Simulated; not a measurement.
`C[CH2][Mg][NH2]` + HCl → `[NH2][Mg][Cl]` + `CC` at 500 K and 1 bar (ligand exchange at a Mg–C bond).

Computed with an electronic-structure code on PBE0-D4/def2-TZVP structures; ΔE is electronic, products minus reactants. CCSD(T)/CBS is the MP2 limit (def2-TZVPP, def2-QZVPP) plus CCSD(T) − MP2 in def2-TZVPP, frozen cores. This one scheme is used for every species. For Mg outer-core shells are correlated without core-valence functions, which leaves a few kJ/mol of doubt a bond. One conformer a species, not always the lowest.

```csv
species,CCSD(T)/CBS energy (Eh),H − E (kJ/mol),S (J/(mol·K))
`C[CH2][Mg][NH2]`,-334.92798,277.2,422.9
HCl,-460.38127,32.5,201.9
`[NH2][Mg][Cl]`,-715.67895,97.7,328.8
`CC`,-79.71954,220.5,259.9
```

H − E and S are ideal-gas, rigid-rotor, harmonic terms from PBE0-D4/def2-TZVP, for one conformer and one mirror image of each species. 1 Eh = 2625.50 kJ/mol, R = 8.31446 J/(mol·K).

Question: By hand: ΔE, ΔH, ΔS and ΔG.

Answer: ΔE = (-715.67895) + (-79.71954) − (-334.92798) − (-460.38127) = -0.08924 Eh = -234.3 kJ/mol. Δ(H − E) = 97.7 + 220.5 − 277.2 − 32.5 = 8.5, so ΔH = -225.8 kJ/mol. ΔS = 328.8 + 259.9 − 422.9 − 201.9 = -36.1 J/(mol·K). ΔG = -225.8 − 500 × (-36.1)/1000 = -207.8 kJ/mol.

Question: By hand: the equilibrium constant, and the temperature at which ΔG would vanish if ΔH and ΔS stayed fixed.

Answer: log₁₀ K = −ΔG/(RT ln 10) = 21.7. ΔG = 0 at ΔH/ΔS = 6255 K, far beyond where these terms or the molecules hold.

ΔH outweighs TΔS. A doubt of 5 kJ/mol in ΔE shifts log₁₀ K by 0.5 here. Other conformers and mirror images would add mixing entropy, several J/(mol·K) or more a flexible species. Modes under 60 cm⁻¹, often nearly free rotors, make the harmonic entropy too high. These are equilibria of isolated gas molecules and say nothing of rates. Largest T1 diagnostic: 0.009 (customary marks: 0.02 for closed shells, 0.045 for open ones).

Wall-clock times of runs on species here (2 to 11 atoms): PBE0-D4/def2-TZVPP single point (4 runs), 0.2 to 1.9 s each on 2 to 4 threads; CCSD(T)/def2-TZVPP single point (4 runs), 0.25 s to 1.7 min each on 2 to 4 threads; MP2/def2-QZVPP single point (2 runs), 4.5 to 15 s each on 2 to 4 threads; CCSD(T)/def2-QZVPP single point (2 runs), 0.95 s to 4.8 min each on 2 threads. The processor was Arm Neoverse V2 (where recorded). Some hosts were shared, and the program was a development build.
